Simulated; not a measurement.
Cd+, configuration [Kr] 4d9 5s1 4f1 (not the ground configuration).

All-electron calculation, scalar-relativistic Kohn-Sham, LDA (Slater exchange, Perdew-Wang correlation), spin-polarised, spherical densities, finite nucleus; open shells are filled with parallel spins first (spin-orbit coupling, left out, can overturn this in heavy ions); Fermi nuclear charge, rms radius 4.6087 fm. Program: a radial shooting solver on a logarithmic mesh with Libxc functionals.

Energy parts (eV):
part                       energy
total                 -152064.511
kinetic                158187.492
electron-nucleus      -366868.320
Hartree                 60656.959
exchange-correlation    -4040.642

Orbitals (lengths in bohr, moments of r in powers of bohr; <r^-3> diverges for s and p1/2; r(max) is where P^2 peaks; r(90%) holds 90 % of the orbital's charge):
[
 {"orbital": "1s up", "occ.": "1", "eigenvalue (eV)": "-26513.00", "<r^2>": "0.001252", "r(max)": "0.01970", "r(90%)": "0.0546", "<r^-3>": "-"},
 {"orbital": "1s down", "occ.": "1", "eigenvalue (eV)": "-26512.95", "<r^2>": "0.001252", "r(max)": "0.01970", "r(90%)": "0.0546", "<r^-3>": "-"},
 {"orbital": "2s up", "occ.": "1", "eigenvalue (eV)": "-3955.209", "<r^2>": "0.02047", "r(max)": "0.1114", "r(90%)": "0.204", "<r^-3>": "-"},
 {"orbital": "2s down", "occ.": "1", "eigenvalue (eV)": "-3954.978", "<r^2>": "0.02047", "r(max)": "0.1114", "r(90%)": "0.204", "<r^-3>": "-"},
 {"orbital": "2p up", "occ.": "3", "eigenvalue (eV)": "-3553.550", "<r^2>": "0.01612", "r(max)": "0.08900", "r(90%)": "0.187", "<r^-3>": "4063"},
 {"orbital": "2p down", "occ.": "3", "eigenvalue (eV)": "-3553.362", "<r^2>": "0.01612", "r(max)": "0.08900", "r(90%)": "0.187", "<r^-3>": "4063"},
 {"orbital": "3s up", "occ.": "1", "eigenvalue (eV)": "-753.7689", "<r^2>": "0.1474", "r(max)": "0.3243", "r(90%)": "0.529", "<r^-3>": "-"},
 {"orbital": "3s down", "occ.": "1", "eigenvalue (eV)": "-753.5876", "<r^2>": "0.1474", "r(max)": "0.3243", "r(90%)": "0.528", "<r^-3>": "-"},
 {"orbital": "3p up", "occ.": "3", "eigenvalue (eV)": "-621.9959", "<r^2>": "0.1484", "r(max)": "0.3173", "r(90%)": "0.538", "<r^-3>": "735.1"},
 {"orbital": "3p down", "occ.": "3", "eigenvalue (eV)": "-621.8021", "<r^2>": "0.1484", "r(max)": "0.3173", "r(90%)": "0.538", "<r^-3>": "735.1"},
 {"orbital": "3d up", "occ.": "5", "eigenvalue (eV)": "-415.1032", "<r^2>": "0.1335", "r(max)": "0.2654", "r(90%)": "0.530", "<r^-3>": "100.8"},
 {"orbital": "3d down", "occ.": "5", "eigenvalue (eV)": "-414.8622", "<r^2>": "0.1335", "r(max)": "0.2654", "r(90%)": "0.529", "<r^-3>": "100.8"},
 {"orbital": "4s up", "occ.": "1", "eigenvalue (eV)": "-126.6947", "<r^2>": "0.8689", "r(max)": "0.7937", "r(90%)": "1.27", "<r^-3>": "-"},
 {"orbital": "4s down", "occ.": "1", "eigenvalue (eV)": "-125.8647", "<r^2>": "0.8677", "r(max)": "0.7934", "r(90%)": "1.27", "<r^-3>": "-"},
 {"orbital": "4p up", "occ.": "3", "eigenvalue (eV)": "-87.6622", "<r^2>": "1.041", "r(max)": "0.8427", "r(90%)": "1.41", "<r^-3>": "128.0"},
 {"orbital": "4p down", "occ.": "3", "eigenvalue (eV)": "-86.7991", "<r^2>": "1.038", "r(max)": "0.8423", "r(90%)": "1.41", "<r^-3>": "128.3"},
 {"orbital": "4d up", "occ.": "5", "eigenvalue (eV)": "-31.6301", "<r^2>": "1.771", "r(max)": "0.9701", "r(90%)": "1.91", "<r^-3>": "11.20"},
 {"orbital": "4d down", "occ.": "4", "eigenvalue (eV)": "-30.6549", "<r^2>": "1.755", "r(max)": "0.9688", "r(90%)": "1.90", "<r^-3>": "11.28"},
 {"orbital": "5s up", "occ.": "1", "eigenvalue (eV)": "-20.3672", "<r^2>": "6.421", "r(max)": "2.095", "r(90%)": "3.47", "<r^-3>": "-"},
 {"orbital": "5s down", "occ.": "0", "eigenvalue (eV)": "-19.1079", "<r^2>": "6.510", "r(max)": "2.093", "r(90%)": "3.50", "<r^-3>": "-"},
 {"orbital": "5p up", "occ.": "0", "eigenvalue (eV)": "-13.1495", "<r^2>": "9.584", "r(max)": "2.498", "r(90%)": "4.28", "<r^-3>": "11.96"},
 {"orbital": "5p down", "occ.": "0", "eigenvalue (eV)": "-11.9967", "<r^2>": "9.962", "r(max)": "2.517", "r(90%)": "4.38", "<r^-3>": "11.48"},
 {"orbital": "6s up", "occ.": "0", "eigenvalue (eV)": "-6.2817", "<r^2>": "38.19", "r(max)": "5.414", "r(90%)": "8.32", "<r^-3>": "-"},
 {"orbital": "6s down", "occ.": "0", "eigenvalue (eV)": "-5.6669", "<r^2>": "39.97", "r(max)": "5.492", "r(90%)": "8.54", "<r^-3>": "-"},
 {"orbital": "4f up", "occ.": "1", "eigenvalue (eV)": "-2.5965", "<r^2>": "74.17", "r(max)": "7.403", "r(90%)": "11.9", "<r^-3>": "0.006181"},
 {"orbital": "4f down", "occ.": "0", "eigenvalue (eV)": "-2.1601", "<r^2>": "90.66", "r(max)": "8.105", "r(90%)": "13.2", "<r^-3>": "0.004335"}
]

The highest occupied level is 4f up at -2.597 eV. The configuration is held as typed, so some empty levels lie below it. Spin moment in Bohr magnetons: 3. The density falls to 0.001 e/bohr^3 at r = 3.74 bohr. The spin density at the nucleus is 35.50 e/bohr^3 (1s 0.10, 2s -0.31, 3s -0.05, 4s -0.47, 5s 36.24).

Timing: the calculation behind this took 0.19 s (wall time) on one thread (processor not recorded).
